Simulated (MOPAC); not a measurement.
MOPAC input (AM1):

```
AM1 FORCE THERMO(298,298) PRECISE LET UHF MS=0.5 GEO-OK AUX(PRECISION=9) THREADS=1
H4N

N     0.17183952 1    0.21726239 1    0.17944369 1
H    -0.28191839 1   -0.44079303 1    0.77824829 1
H    -0.52104921 1    0.69040268 1   -0.36238339 1
H     0.78137152 1   -0.27693387 1   -0.43845550 1
H    -1.18112532 1   -1.49330281 1   -1.23332420 1
```

Output:

```
 *******************************************************************************
 **                                                                           **
 **                              MOPAC v23.2.5                                **
 **                                                                           **
 *******************************************************************************
 ** MOPAC's Digital Object Identifier: https://doi.org/10.5281/zenodo.6511958 **
 **                                                                           **
 ** Please cite the open-source release paper for use of this MOPAC version:  **
 ** J. E. Moussa and J. J. P. Stewart (2026)                                  **
 ** MOPAC: An open-source semiempirical molecular orbital program             **
 ** J. Open Source Softw., 11(119), 8025, https://doi.org/10.21105/joss.08025 **
 *******************************************************************************

                              AM1 CALCULATION RESULTS

 *******************************************************************************
 *  AM1        - The AM1 Hamiltonian to be used
 *  GEO-OK     - OVERRIDE INTERATOMIC DISTANCE AND OTHER SAFETY CHECKS
 *  UHF        - UNRESTRICTED HARTREE-FOCK CALCULATION
 *  MS=        - IN MECI, MAGNETIC COMPONENT OF SPIN =  0.5
 *  LET        - OVERRIDE SOME SAFETY CHECKS
 *  PRECISE    - TIGHTER CRITERIA TO BE USED
 *  FORCE      - FORCE CALCULATION SPECIFIED
 *  AUX        - OUTPUT AUXILIARY INFORMATION
 *  THERMO     - THERMODYNAMIC QUANTITIES TO BE CALCULATED
 *******************************************************************************
AM1 FORCE THERMO(298,298) PRECISE LET UHF MS=0.5 GEO-OK AUX(PRECISION=9) THREADS=1
 H4N

   ATOM   CHEMICAL          X               Y               Z
  NUMBER   SYMBOL      (ANGSTROMS)     (ANGSTROMS)     (ANGSTROMS)

     1       N          0.17183952  *   0.21726239  *   0.17944369  *
     2       H         -0.28191839  *  -0.44079303  *   0.77824829  *
     3       H         -0.52104921  *   0.69040268  *  -0.36238339  *
     4       H          0.78137152  *  -0.27693387  *  -0.43845550  *
     5       H         -1.18112532  *  -1.49330281  *  -1.23332420  *

          CARTESIAN COORDINATES

    NO.       ATOM           X           Y           Z

     1         N          0.1718      0.2173      0.1794
     2         H         -0.2819     -0.4408      0.7782
     3         H         -0.5210      0.6904     -0.3624
     4         H          0.7814     -0.2769     -0.4385
     5         H         -1.1811     -1.4933     -1.2333

  H: (AM1): M.J.S. DEWAR ET AL, J. AM. CHEM. SOC. 107 3902-3909 (1985)
  N: (AM1): M.J.S. DEWAR ET AL, J. AM. CHEM. SOC. 107 3902-3909 (1985)

           Empirical Formula: H4 N  =     5 atoms

      MOLECULAR POINT GROUP   :   C3v

          UHF CALCULATION, NO. OF ALPHA ELECTRONS =    5
                           NO. OF BETA  ELECTRONS =    4

          HEAT OF FORMATION =      44.035609 KCALS/MOLE

[...]
 TRANSITION DIPOLE   0.6550         N 1 -- H 4         +27.5% (999.0%)      0.2%
 TRAVEL (Ang.)       0.0000         N 1 -- H 2         +24.0% (999.0%)      0.2%
 REDUCED MASS        0.3246
 EFFECTIVE MASS     38.4744
 FORCE CONSTANT      0.0002

 VIBRATION          3    1A1         ATOM PAIR     ENERGY CONTRIBUTION    RADIAL
 FREQUENCY           335.25         N 1 -- H 4         +33.3% ( 31.8%)     11.0%
 TRANSITION DIPOLE   0.1193         N 1 -- H 3         +33.3% ( 31.8%)     11.0%
 TRAVEL (Ang.)       0.4653         N 1 -- H 2         +33.3% ( 31.8%)     11.0%
 REDUCED MASS        0.9288
 EFFECTIVE MASS      2.4415
 FORCE CONSTANT      0.0615

 VIBRATION          4    2A1         ATOM PAIR     ENERGY CONTRIBUTION    RADIAL
 FREQUENCY          1161.46         N 1 -- H 2         +33.3% ( 49.9%)      3.5%
 TRANSITION DIPOLE   0.7532         N 1 -- H 3         +33.3% ( 49.9%)      3.5%
 TRAVEL (Ang.)       0.3073         N 1 -- H 4         +33.3% ( 49.9%)      3.5%
 REDUCED MASS        0.6146
 EFFECTIVE MASS      2.2605
 FORCE CONSTANT      0.4885

 VIBRATION          6    2E          ATOM PAIR     ENERGY CONTRIBUTION    RADIAL
 FREQUENCY          1764.29         N 1 -- H 4         +59.7% ( 62.4%)      0.1%
 TRANSITION DIPOLE   0.0011         N 1 -- H 3         +26.3% ( 41.4%)      7.4%
 TRAVEL (Ang.)       0.2929         N 1 -- H 2         +14.0% ( 30.2%)     19.8%
 REDUCED MASS        0.4455
 EFFECTIVE MASS      1.5563
 FORCE CONSTANT      0.8170

 VIBRATION          8    3E          ATOM PAIR     ENERGY CONTRIBUTION    RADIAL
 FREQUENCY          3455.68         N 1 -- H 3         +51.7% ( 73.4%)     97.4%
 TRANSITION DIPOLE   0.1984         N 1 -- H 2         +47.5% ( 70.4%)     96.8%
 TRAVEL (Ang.)       0.1949         N 1 -- H 4          +0.8% (  8.9%)      2.5%
 REDUCED MASS        0.5138
 EFFECTIVE MASS      1.5015
 FORCE CONSTANT      3.6152

 VIBRATION          9    3A1         ATOM PAIR     ENERGY CONTRIBUTION    RADIAL
 FREQUENCY          3529.03         N 1 -- H 3         +33.3% ( 55.5%)     99.6%
 TRANSITION DIPOLE   0.1395         N 1 -- H 2         +33.3% ( 55.5%)     99.6%
 TRAVEL (Ang.)       0.2407         N 1 -- H 4         +33.3% ( 55.5%)     99.6%
 REDUCED MASS        0.3299
 EFFECTIVE MASS      1.0773
 FORCE CONSTANT      2.4209

      SYMMETRY NUMBER FOR POINT-GROUP C3v =  3

          SYSTEM IS A GROUND STATE

 H4N

          MOLECULE IS NOT LINEAR

          THERE ARE  9 GENUINE VIBRATIONS IN THIS SYSTEM
          THIS THERMODYNAMICS CALCULATION IS LIMITED TO
          MOLECULES WHICH HAVE NO INTERNAL ROTATIONS

                    CALCULATED THERMODYNAMIC PROPERTIES
                                          *
   TEMP. (K)   PARTITION FUNCTION   H.O.F.    ENTHALPY  HEAT CAPACITY ENTROPY
                                   KCAL/MOL   CAL/MOLE    CAL/K/MOL  CAL/K/MOL

 298.00  VIB.     0.7460D+02                  1355.2530     5.8615    13.1170
         ROT.     0.3216D+03                   888.2803     2.9808    14.4533
         INT.     0.2399D+05                  2243.5333     8.8423    27.5703
         TRA.     0.7407D+26                  1480.4672     4.9680    34.6106
         TOT.                       44.036    3724.0005    13.8104    62.1809

   *: NOTE: HEATS OF FORMATION ARE RELATIVE TO THE
            ELEMENTS IN THEIR STANDARD STATE AT 298K
              (=  Standard Enthalpy of Formation).

            Hvib:  Zero-point energy is not included.
                   frequencies of less than zero cm-1 are not included.
            Hrot = (3/2)RT
            Htra = (3/2)RT + pV = (5/2)RT

            Heat capacity is Cp, not Cv

          For more information, see: HTTP://OpenMOPAC.net/Manual/thermochemistry.html

           FORCE CONSTANT IN CARTESIAN COORDINATES (Millidynes/A)

    ATOM   CHEMICAL       X               Y               Z
   NUMBER   SYMBOL  FORCE CONSTANT  FORCE CONSTANT  FORCE CONSTANT

      1       N        8.758813        8.038197        5.359422
      2       H        6.746272        0.865535        0.549886
      3       H        1.585634        6.026169        0.549890
      4       H        1.585726        2.104553        4.471415
      5       H        0.007591        0.014684        0.041055

 **********************
 *                    *
 * JOB ENDED NORMALLY *
 *                    *
 **********************

 == MOPAC DONE ==
```
